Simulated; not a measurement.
Results of a calculation; reference values are marked as such.
Problem. Species: Ts. Configuration: [Rn] 5f14 6d10 7s2 7p5 (a chosen configuration; the ground configuration is not known). Code: a radial shooting solver on a logarithmic mesh with Libxc functionals. Model: scalar-relativistic Kohn-Sham, LDA (Slater exchange, Perdew-Wang correlation), spin-polarised, spherical densities, finite nucleus; open shells are filled with parallel spins first (spin-orbit coupling, left out, can overturn this in heavy ions); Fermi nuclear charge, rms radius 6.13 fm (estimated from 0.836 A^(1/3) + 0.57 fm). Some entries of the table are withheld. Estimate them.

| orbital | occ. | eigenvalue (eV) | <r^2> (bohr^2) |
|---|---|---|---|
| 1s up | 1 | -217117.1 | 0.0001194 |
| 1s down | 1 | -217117.1 | 0.0001194 |
| 2s up | 1 | -45239.77 | 0.001725 |
| 2s down | 1 | -45239.76 | 0.001725 |
| 2p up | 3 | -32816.05 | 0.001901 |
| 2p down | 3 | -32816.04 | 0.001901 |
| 3s up | 1 | -12268.56 | 0.01136 |
| 3s down | 1 | -12268.55 | 0.01136 |
| 3p up | 3 | -8975.969 | 0.01423 |
| 3p down | 3 | -8975.962 | 0.01423 |
| 3d up | 5 | -7162.118 | 0.01228 |
| 3d down | 5 | -7162.112 | 0.01228 |
| 4s up | 1 | -3594.968 | 0.05064 |
| 4s down | 1 | -3594.959 | 0.05064 |
| 4p up | 3 | -2531.828 | 0.06636 |
| 4p down | 3 | -2531.819 | 0.06636 |
| 4d up | 5 | -1843.787 | 0.07179 |
| 4d down | 5 | -1843.778 | 0.07179 |
| 4f up | 7 | -1229.137 | 0.06411 |
| 4f down | 7 | -1229.128 | 0.06411 |
| 5s up | 1 | -985.0817 | 0.1917 |
| 5s down | 1 | -985.0663 | 0.1917 |
| 5p up | 3 | -625.7932 | 0.2642 |
| 5p down | 3 | -625.7772 | 0.2642 |
| 5d up | 5 | -370.3904 | 0.3348 |
| 5d down | 5 | -370.3710 | 0.3348 |
| 6s up | 1 | -206.5600 | 0.7499 |
| 6s down | 1 | -206.5217 | 0.7499 |
| 5f up | 7 | -140.2537 | 0.4510 |
| 5f down | 7 | -140.2289 | 0.4509 |
| 6p up | 3 | -103.3630 | 1.170 |
| 6p down | 3 | -103.3172 | 1.169 |
| 6d up | 5 | (1) | 2.071 |
| 6d down | 5 | (2) | 2.061 |
| 7s up | 1 | -24.9682 | 3.915 |
| 7s down | 1 | -24.6476 | 3.894 |
| 7p up | 3 | -6.5648 | 9.191 |
| 7p down | 2 | -6.1334 | 9.344 |

Solution. 
(1) 6d up eigenvalue (eV): -31.4045
(2) 6d down eigenvalue (eV): -31.2805

Time and hardware: the calculation behind this took 2.9 s of wall time on one thread (processor not recorded).
